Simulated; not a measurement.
W(OMe)F5 (CH3F5OW). Charge 0, multiplicity 3. Geometry r2SCAN-D4/def2-SVP, that of the neutral singlet; atoms count from 1.

```xyz
11

W     1.139    0.062   -0.451
O    -0.431   -0.399    0.378
C    -1.765   -0.203    0.757
H    -1.834    0.706    1.377
H    -2.108   -1.075    1.334
H    -2.384   -0.084   -0.147
F     2.626    0.716   -1.357
F     0.993    1.769    0.294
F     1.399   -1.615   -1.212
F     0.149    0.589   -1.945
F     2.216   -0.465    0.971
```

In the def2 sets W takes a core potential; there is no spin–orbit coupling. At PBE0-D4/def2-TZVP a singlet of charge 0 lies 4.58 eV below the triplet at the same geometry.

Estimate the Mulliken populations from the PBE0/def2-TZVP orbitals of the program.


| atom | charge (e) | spin (α − β) | d electrons |
| --- | --- | --- | --- |
| W1 | 1.50 | 0.87 | 3.29 |
| O2 | -0.12 | 0.73 | – |
| C3 | -0.21 | -0.01 | – |
| H4 | 0.19 | 0.02 | – |
| H5 | 0.19 | 0.03 | – |
| H6 | 0.22 | 0.10 | – |
| F7 | -0.36 | 0.03 | – |
| F8 | -0.37 | -0.01 | – |
| F9 | -0.36 | -0.01 | – |
| F10 | -0.34 | 0.14 | – |
| F11 | -0.34 | 0.12 | – |
Mulliken values depend strongly on the basis.

Where does the spin sit?

Summed by element: W 0.87, O 0.73, C -0.01, H 0.15, F 0.27, of 2 unpaired in all. Largest on single atoms: W1 0.87, O2 0.73, F10 0.14.

And the Mayer bond orders between heavy atoms (over 0.3)?

W1–O2 0.70 (1.83 Å); W1–F7 0.98 (1.86 Å); W1–F8 0.98 (1.87 Å); W1–F9 1.01 (1.86 Å); W1–F10 0.89 (1.87 Å); W1–F11 0.95 (1.86 Å); O2–C3 0.99 (1.40 Å).
